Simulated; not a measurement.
Species: In26+. Configuration: [Ar] 3d5. All-electron calculation, Dirac Kohn-Sham, PBE, spin-unpolarised, spherical densities, point nucleus; open shells are shared between the two j in proportion to 2j + 1. Program: a radial shooting solver on a logarithmic mesh with Libxc functionals.

Spin-orbit splittings of the eigenvalues, e(l+1/2) - e(l-1/2), with zeta = 2 splitting/(2l+1) and mean radii in bohr:

2p: occ. 6; splitting (eV) 212.6; zeta (eV) 141.7; <r> j=l-1/2 0.1079; <r> j=l+1/2 0.1131
3p: occ. 6; splitting (eV) 44.47; zeta (eV) 29.65; <r> j=l-1/2 0.3176; <r> j=l+1/2 0.3267
3d: occ. 5; splitting (eV) 9.776; zeta (eV) 3.911; <r> j=l-1/2 0.2912; <r> j=l+1/2 0.2940

Run time: the run behind this needed 0.11 s of wall time on one thread (processor not recorded).
